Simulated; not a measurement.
All-electron atom: the praseodymium ion Pr4+ in [Kr] 4d10 4f1 5s1 5p6 5f1 (not the ground configuration). Calculated with a radial shooting solver on a logarithmic mesh with Libxc functionals: scalar-relativistic Kohn-Sham, BLYP, spin-unpolarised, spherical densities, point nucleus.

Unscreened Slater integrals over Kohn-Sham orbitals (cm^-1).

integral,value
"F0(5f,5f)",58509
"F2(5f,5f)",30861
"F4(5f,5f)",20676
"F6(5f,5f)",15348
"F0(5f,4f)",77541
"F2(5f,4f)",14096
"F4(5f,4f)",6194.5
"F6(5f,4f)",3908.6
"G0(5f,4f)",5333.1
"G2(5f,4f)",5672.6
"G4(5f,4f)",4174.8
"G6(5f,4f)",3176.6
"F0(5f,5p)",72577
"F2(5f,5p)",23163
"G2(5f,5p)",10391
"G4(5f,5p)",7324.5
"F0(5f,5s)",73599
"G3(5f,5s)",5358.5
"F0(4f,4f)",221400
"F2(4f,4f)",106780
"F4(4f,4f)",67297
"F6(4f,4f)",48499
"F0(4f,5p)",148250
"F2(4f,5p)",54484
"G2(4f,5p)",27696
"G4(4f,5p)",21949
"F0(4f,5s)",161800
"G3(4f,5s)",31569
"F0(5p,5p)",125050
"F2(5p,5p)",67998
"F0(5p,5s)",131750
"G1(5p,5s)",89292
"F0(5s,5s)",140090

Derived for the open shells (J is the average intra-shell exchange parameter used in DFT+U). 4f: F4/F2 = 0.630, F6/F2 = 0.454, J = (286 F2 + 195 F4 + 250 F6)/6435 = 8669 cm^-1. 5f: F4/F2 = 0.670, F6/F2 = 0.497, J = (286 F2 + 195 F4 + 250 F6)/6435 = 2594 cm^-1.

Timing: the run behind this needed 0.15 s (wall time) on one thread (processor not recorded).
